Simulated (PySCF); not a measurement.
**At⁷¹⁺ (astatine, charge +71) across methods**

[Ne] 3s2 3p2, high-spin 3P determinant. Calculation: PySCF 2.14, in an uncontracted even-tempered set (19 s from 23 bohr⁻², ratio 2.2; 14 p from 30 bohr⁻², ratio 2.2; 5 d from 110 bohr⁻², ratio 2.4; 4 f from 170 bohr⁻², ratio 2.4; 4 g from 250 bohr⁻², ratio 2.4); scalar relativity by spin-free X2C-1e.

| method | E (hartree) | mean ε 3s α (eV) | mean ε 3s β (eV) | mean ε 3p α (eV) | Σ⟨r²⟩ (bohr²) | ⟨S²⟩ |
| --- | --- | --- | --- | --- | --- | --- |
| PBE | -16483.35 | -9504.9 | -9473.7 | -8790.5 | 0.1419 | 2.000 |
| UHF | -16480.74445 | -9597.2 | -9528.9 | -8862.0 | 0.1420 | 2.000 |
| PBE0 | -16482.84 | -9528.3 | -9488.0 | -8808.7 | 0.1419 | 2.000 |
| BLYP | -16484.63 | -9505.6 | -9474.5 | -8791.3 | 0.1419 | 2.000 |
| LDA | -16469.56 | -9499.1 | -9470.3 | -8787.0 | 0.1420 | 2.000 |
| revPBE | -16484.25 | -9505.4 | -9473.2 | -8790.7 | 0.1419 | 2.000 |

(1) Estimate the same row for r2SCAN.

Spin-orbit coupling is strong in this species (close to jj coupling), so the high-spin LS determinant is a model state, not a physical level.

Results:

(1) E (hartree) = -16482.92; mean ε 3s α (eV) = -9514.4; mean ε 3s β (eV) = -9474.1; mean ε 3p α (eV) = -8796.1; Σ⟨r²⟩ (bohr²) = 0.1419; ⟨S²⟩ = 2.000.
